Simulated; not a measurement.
Series: paddlewheels M2(formate)4. All species are isolated molecules in the gas phase. Each species was relaxed from one start; no search for lower structures was made at this level. Multiplicities of some members were assumed. In the def2 sets, heavy atoms carry core potentials. All members: neutral, multiplicity 1. Level: PBE-D3(BJ)/def2-TZVP // r2SCAN-D4/def2-SVP.  The removal energy is E(N − 1 electrons) − E(N electrons) at the parent's geometry; ε(HOMO) is measured against the vacuum level.

```
species     −ε(HOMO) (eV)  vertical ionisation energy (Delta-SCF) (eV)
----------  -------------  -------------------------------------------
W2(HCO2)4            4.44                                         6.79
MoW(HCO2)4           4.62                                     withheld
Mo2(HCO2)4           4.84                                         7.29
Rh2(HCO2)4           5.05                                         7.69
Zn2(HCO2)4           6.71                                         9.07
```

### Question
Fit vertical ionisation energy (Delta-SCF) = a + b·x to the 4 complete rows by least squares, with x = −ε(HOMO) in eV. Give a, b and the rms residual, and predict the withheld value.

### Answer
Means of the 4 rows: x̄ = 5.26, ȳ = 7.71 eV. Σ(x − x̄)² = 2.9954 and Σ(x − x̄)(y − ȳ) = 2.907, so b = 0.970 and a = ȳ − b·x̄ = 2.608 eV. The rms residual is 0.114 eV. At x = 4.62 the line gives 7.09 eV. The run for MoW(HCO2)4 gave 7.01 eV, so the line is off by 0.08 eV, within twice the rms residual.

Codes: unnamed code.
